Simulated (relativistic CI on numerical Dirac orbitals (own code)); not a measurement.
# One change at a time: Og⁷⁰⁺

Base calculation: Dirac-Coulomb-Breit CI, separate exchange-only KLI orbitals for each configuration, model QED (radiative potential, 1s self-energy scaled to tabulated hydrogen-like ionisation energies up to Z = 110 and extrapolated), unscaled Slater integrals.

Configuration list (outside the closed core [Ar] 3d10): 4s2.4p6.4d10.4f2, 4s2.4p6.4d9.4f3, 4s2.4p6.4d10.4f.5s, 4s2.4p5.4d10.4f3, 4s2.4p6.4d10.5s2, 4s2.4p6.4d10.4f.5p, 4s2.4p6.4d9.4f2.5s, 4s.4p6.4d10.4f3, 4s2.4p6.4d10.5s.5p, 4s2.4p6.4d10.4f.5d, 4s2.4p6.4d9.4f2.5p, 4s2.4p6.4d10.4f.5f, 4s2.4p6.4d10.4f.5g, 4s2.4p6.4d10.5p.5d, 4s2.4p5.4d10.4f2.5s, 4s2.4p6.4d10.4f.6s, 4s2.4p6.4d10.4f.6p, 4s2.4p6.4d10.4f.6d, 4s2.4p6.4d10.4f.6g, 4s.4p6.4d10.4f.5s2, 4s2.4p6.4d10.4f.7s, 4s2.4p6.4d10.5s.5d, 4s2.4p6.4d9.5s2.5d, 4s2.4p6.4d10.5p2, 4s2.4p6.4d9.5s.5p2, 4s2.4p6.4d10.5d2, 4s2.4p6.4d9.5s.5d2. Double excitations out of closed p, d and f shells are left out; levels of such configurations are missing from the list, as are those of other unlisted configurations, and high levels can miss mixing partners.

Variants: (1) configuration mixing switched off. Shifts of the energy above 4s2.4p6.4d10.4f2 3H_4, in eV, for the lowest level and the first level of each name with at least 55 % of one term (blank where a level changes its place among those of its configuration and J or its character, or is not in the variant):

| Level | Base | Δ(1) |
| --- | --- | --- |
| 4s2.4p6.4d10.4f2 3H_4 | 0.000 | 0.000 |
| 4s2.4p6.4d10.4f2 3F_2 | 7.495 | +0.258 |
| 4s2.4p6.4d10.4f2 3P_0 | 26.907 | +0.450 |
| 4s2.4p6.4d10.4f2 3H_5 | 59.649 | 0.000 |
| 4s2.4p6.4d10.4f2 3F_3 | 63.931 | +0.148 |
| 4s2.4p6.4d10.4f2 1I_6 | 72.503 | +0.214 |
| 4s2.4p6.4d10.4f2 3P_1 | 78.540 | +0.513 |
| 4s2.4p6.4d10.4f2 3H_6 | 123.294 | +0.060 |
| 4s2.4p6.4d10.4f2 3F_4 | 124.806 | +0.072 |
| 4s2.4p6.4d10.4f2 1S_0 | 154.145 | +0.323 |
| 4s2.4p6.4d9.4f3 5G°_2 | 428.005 | -0.151 |

At this charge energies of transitions that change n are usually good to better than 1 %, and those within a shell (Δn = 0) to a few per cent.

Ionisation energy from the two ground configurations alone: base 5029.46 eV.

LS names give the leading component of a level, which can be under half, so a name can repeat, a term be missing and a line seem to break the LS rules.

Two timed runs behind this needed 5.2 s of wall time each, on one thread of Intel Xeon Platinum 8259CL (Skylake/Cascade Lake). The hosts were shared, so the times are rough.
